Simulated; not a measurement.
## Two structures, one formula

The two ends of one reaction step of CH$_{6}$O$_{3}$Si, closed shell (PBE0-D4/def2-TZVP).

A:

```json
{"atom": "Si1", "x (Å)": "-0.8615", "y (Å)": "-1.1594", "z (Å)": "0.3000"}
{"atom": "C2", "x (Å)": "1.1179", "y (Å)": "1.0451", "z (Å)": "-0.8507"}
{"atom": "O3", "x (Å)": "-0.3420", "y (Å)": "-2.2724", "z (Å)": "-0.5775"}
{"atom": "H4", "x (Å)": "1.0467", "y (Å)": "0.0028", "z (Å)": "-1.1732"}
{"atom": "O5", "x (Å)": "-2.0321", "y (Å)": "-0.1148", "z (Å)": "-0.0633"}
{"atom": "O6", "x (Å)": "-0.4087", "y (Å)": "-0.8254", "z (Å)": "1.8212"}
{"atom": "H7", "x (Å)": "0.9515", "y (Å)": "1.1352", "z (Å)": "0.2247"}
{"atom": "H8", "x (Å)": "0.3818", "y (Å)": "1.6420", "z (Å)": "-1.3873"}
{"atom": "H9", "x (Å)": "2.1212", "y (Å)": "1.4060", "z (Å)": "-1.0762"}
{"atom": "H10", "x (Å)": "-2.2554", "y (Å)": "0.5355", "z (Å)": "0.6073"}
{"atom": "H11", "x (Å)": "0.2802", "y (Å)": "-1.3947", "z (Å)": "2.1750"}
```

B:

Si1  (-0.246, -0.231, 0.164)
C2  (0.853, 1.150, -0.380)
O3  (0.053, -1.631, -0.651)
H4  (-0.040, -1.622, -1.604)
O5  (-1.776, 0.312, -0.050)
O6  (-0.031, -0.640, 1.736)
H7  (0.693, 2.031, 0.246)
H8  (0.647, 1.435, -1.415)
H9  (1.904, 0.863, -0.306)
H10  (-2.477, -0.196, 0.362)
H11  (0.420, -1.470, 1.896)
(Å)

Computed with an electronic-structure code (basis: def2-TZVPP); correlated methods freeze the cores. B3LYP uses VWN-RPA correlation.

(1) Which structure is lower at CCSD(T), and by how much? (Judge from chemistry; the value comes from the calculation.)

T1 diagnostic: at most 0.014.

## Answers

(1) Computed: B, by 40.58 kcal/mol (electronic energy, against the other). By their contacts, A is a complex of SiH₂O₃ ([O][Si]([OH])[OH]) + CH₄ and B is CH₆O₃Si ([CH3][Si]([OH])([OH])[OH]).

All methods give the same order:

| method | E(B) − E(A) (kcal/mol) |
| --- | --- |
| SPW92 | -43.41 |
| PBE-D4 | -36.85 |
| BLYP-D4 | -33.06 |
| r2SCAN-D4 | -39.86 |
| B97M-V | -38.81 |
| PBE0-D4 | -42.46 |
| B3LYP-D4 | -38.15 |
| r2SCAN0-D4 | -43.92 |
| BHLYP-D4 | -43.70 |
| CAM-B3LYP-D4 | -41.08 |
| wB97X-V | -42.10 |
| wB97M-V | -41.30 |
| B2PLYP | -38.07 |
| PBE-QIDH | -43.92 |
| RPA on PBE | -37.98 |
| HF | -45.06 |
| MP2 | -39.52 |
| CCSD | -41.96 |
| CCSD(T) | -40.58 |

Labels in which every atom is bracketed show which atoms are joined, not bond orders.

For scale, one of the runs: CCSD(T)/def2-TZVPP, 250 basis functions, launched by `dft run in.yaml --threads 8 --pin off --events-out ev --progress --plain --max-ram 19148MiB`. The run took 26 s on 8 CPU threads of an Intel Xeon 6975P-C (shared host), with 6.2 GiB of host memory at its peak.
